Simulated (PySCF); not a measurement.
Geometry (Å), atoms numbered from 1 in this order:
```xyz
6

Ag    0.009    0.014    0.801
C     0.004    0.009    2.784
O    -0.010   -0.010    3.910
N     0.005    0.004   -1.174
C    -0.001   -0.003   -2.363
S    -0.008   -0.013   -3.958
```

Geometry: PBE0-D3(BJ)/def2-SVP; GIAO absolute shieldings from PySCF 2.14.0 with density-fitted response routines, gas phase, scalar relativity only through the core potential, averaged over equivalent atoms.

At B3LYP/pcSseg-1 (def2-TZVP on Ag) (132 basis functions, 5.2 s wall time on 1 thread of an x86-64 server CPU, shared host):
| atoms | σ (ppm) |
| --- | --- |
| C2 | 3.7 |
| C5 | 28.3 |
| O3 | -60.2 |
| N4 | 109.9 |
| S6 | 756.1 |

Question: What do these become at PBE0/pcSseg-1 (def2-TZVP on Ag)?

Answer: 
```csv
atoms,σ at PBE0/pcSseg-1 (def2-TZVP on Ag),change
C2,6.7,+3.0
C5,33.3,+5.0
O3,-61.0,-0.8
N4,115.8,+5.9
S6,766.9,+10.8
```

The largest change is at S6 (sulfur bonded to C). Cost: 132 basis functions, 5.4 s wall time on 1 thread of an x86-64 server CPU, shared host.

Ag is described by an effective core potential, so it has no shielding of its own here; spin–orbit effects on the atoms bonded to it, which can be large, are absent, and the values of these neighbours are rough.
